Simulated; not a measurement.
`[CH3][Sn]([CH3])([F])[Cl]` + `CC(C)(C)N` → `CC(C)(C)[NH][Sn]([CH3])([CH3])[Cl]` + H–F  (ligand exchange at the Sn–F bond)

Calculated with an electronic-structure code (gas phase, PBE0-D4/def2-TZVP geometries, no zero-point term in ΔE). CCSD(T)/CBS is the MP2 limit (def2-TZVPP, def2-QZVPP) plus CCSD(T) − MP2 in def2-TZVPP, frozen cores. This one scheme is used for every species. DFT in def2-TZVPP. B3LYP here is the variant with VWN-RPA as its local correlation; programs differ in this. Elements past krypton have def2 core potentials. For Sn outer-core shells are correlated without core-valence functions, which leaves a few kJ/mol of doubt a bond. Each species was taken in one conformer, which may not be the lowest.

CCSD(T)/CBS gives +50.7 kJ/mol.

**Question.** Another level gave +95.3 kJ/mol. Which?
A. PBE-D4/def2-TZVPP
B. HF/def2-TZVPP
C. B3LYP/def2-TZVPP
D. r2SCAN/def2-TZVPP

**Answer.** B. HF/def2-TZVPP 95.3, PBE-D4 63.8, r2SCAN 77.0, B3LYP 91.0 kJ/mol.

Largest T1 diagnostic among the species: 0.012.

The D4 term adds −26.0 kJ/mol with B3LYP and −15.8 kJ/mol with PBE0; it sums over pairs of atoms, weighted by their polarisabilities, and B3LYP, whose exchange is more repulsive, gets the larger term. In def2-TZVPP, CCSD(T) changes the Hartree–Fock value by −46.1 kJ/mol (the triples alone add −6.4 kJ/mol) and MP2 changes it by −54.4 kJ/mol.

CCSD(T)/CBS has its own doubt, a few kJ/mol and more with outer-core shells, so smaller differences from it don't rank the levels.

Wall-clock times of runs on species here (2 to 16 atoms): CCSD(T)/def2-QZVPP single point, 0.75 s on 2 threads; PBE0-D4/def2-TZVP vibrational analysis (2 runs), 1.2 s to 5.1 min each on 2 to 4 threads. The processor wasn't recorded. The program was a development build.
